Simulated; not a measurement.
Question: All-electron atom: Rn III in [Xe] 4f14 5d9.5 6s2 6p4 5f0.5 (fractional occupations, a model configuration). All-electron calculation, Dirac Kohn-Sham, PBE, spin-unpolarised, spherical densities, point nucleus; open shells fill j = l - 1/2 first. Program: a radial shooting solver on a logarithmic mesh with Libxc functionals.

Spin-orbit splittings of the eigenvalues, e(l+1/2) - e(l-1/2), with zeta = 2 splitting/(2l+1) and mean radii in bohr:

shell  occ.  splitting (eV)  zeta (eV)  <r> j=l-1/2  <r> j=l+1/2
2p        6            2752       1834      0.05102      0.06045
3p        6           622.4      414.9       0.1532       0.1703
3d       10           130.2      52.10       0.1475       0.1526
4p        6           156.5      104.3       0.3563       0.3915
4d       10               ?          ?       0.3923       0.4033
4f       14           7.045      2.013       0.4042       0.4100
5p        6           32.89      21.92       0.8098       0.8928
5d      9.5           4.513      1.805        1.048        1.081
5f      0.5          0.1186    0.03387        3.155        3.248
6p        4           4.599      3.066        2.044        2.280

Estimate the 4d splitting.

Answer: 29.14 eV (zeta = 11.66 eV).

The calculation behind this took 0.27 s on one thread (processor not recorded).
